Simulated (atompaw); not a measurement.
## Scattering properties, PAW (atompaw) potential for terbium

terbium (Tb), PAW, made with atompaw 4.2.0.5 (PBE, scalar-relativistic). Core [Kr] 4d10 5s2, reference 4f9 5p6 5d0 6s1.5 6p0 (charge +0.5). Waves: 6s (bound): rc 3.00 bohr; 6s channel at 0.45 Ry: rc 3.00 bohr; 5p (bound): rc 2.10 bohr; 6p (bound, empty): rc 3.00 bohr; 5d (bound, empty): rc 3.00 bohr; 5d channel at 3.5 Ry: rc 3.00 bohr; 4f (bound): rc 1.55 bohr; 4f channel at 3.75 Ry: rc 1.55 bohr. Local part: ultrasoft scheme with l = 4 at 0 Ry, radius 2.05 bohr. Core correction: smooth core density matched at 2.00 bohr. Augmentation charge: sinc compensation charge, radius 2.50 bohr; PAW radius 3.00 bohr; waves and projectors: custom rrkj gramschmidtortho.

The phase is arctan(r·u′/u) with u = r·R(r), unwrapped; energies in Ry, scanned from -4 to 5 Ry. A pole is an energy at which the radial function vanishes at the test radius. The pseudo phase is shifted by a multiple of π to meet the all-electron one at the reference energy, and phase errors are pseudo minus all-electron; the curves can meet again beyond the range given. Levels narrower than the energy grid can be missing from the lists of poles.

Q: For each channel, where are the poles, and over which energies does the pseudopotential scatter like the atom?

A:

| channel | radius (bohr) | reference energy (Ry) | poles, all-electron | poles, pseudo | unbroken range about the reference energy with phases within 0.05 rad | phase error 1 Ry above the reference energy (rad) |
| --- | --- | --- | --- | --- | --- | --- |
| s | 3.01 | -0.45 | -3.68, 1.95 | 1.89, 4.20 | -3.5 to 2.7 | -0.000 |
| p | 3.01 | -0.23 | -1.93, 3.22 | -1.93, 1.91 | below 0.4 | -0.195 |
| d | 3.01 | -0.29 | 0.41 | 0.41 | the whole range | -0.004 |
| f | 3.01 | -0.44 | -0.41, 3.10 | -0.41, 3.10 | the whole range | +0.004 |

Note: ghost state, extra bound levels that the all-electron valence spectrum of the same l lacks: s at -55.1 eV. A true bound ghost makes a file unfit for plane-wave use.

Phases in the p channel:

```
E (Ry)  all-electron  pseudo
 -4.00         1.379   1.376
 -3.76         1.370   1.367
 -3.52         1.359   1.355
 -3.28         1.344   1.341
 -3.04         1.325   1.321
 -2.80         1.296   1.292
 -2.56         1.242   1.238
 -2.32         1.072   1.065
 -2.08        -1.110  -1.111
 -1.84        -1.643  -1.645
 -1.60        -1.734  -1.736
 -1.36        -1.784  -1.786
 -1.12        -1.824  -1.827
 -0.88        -1.866  -1.868
 -0.64        -1.916  -1.917
 -0.40        -1.981  -1.981
 -0.16        -2.074  -2.074
  0.08        -2.223  -2.227
  0.32        -2.485  -2.512
  0.56        -2.965  -3.079
  0.80        -3.593  -3.792
  1.04        -4.035  -4.221
  1.28        -4.275  -4.440
  1.52        -4.412  -4.571
  1.76        -4.498  -4.663
  2.00        -4.558  -4.742
  2.24        -4.603  -4.821
  2.48        -4.637  -4.916
  2.72        -4.665  -5.059
  2.96        -4.689  -5.336
  3.20        -4.711  -5.990
  3.44        -4.730  -6.868
  3.68        -4.749  -7.289
  3.92        -4.767  -7.473
  4.16        -4.785  -7.572
  4.40        -4.805  -7.634
  4.64        -4.826  -7.677
  4.88        -4.850  -7.709
```

Time and hardware: the atompaw run behind this took 22 s (wall time) on one thread (processor not recorded).
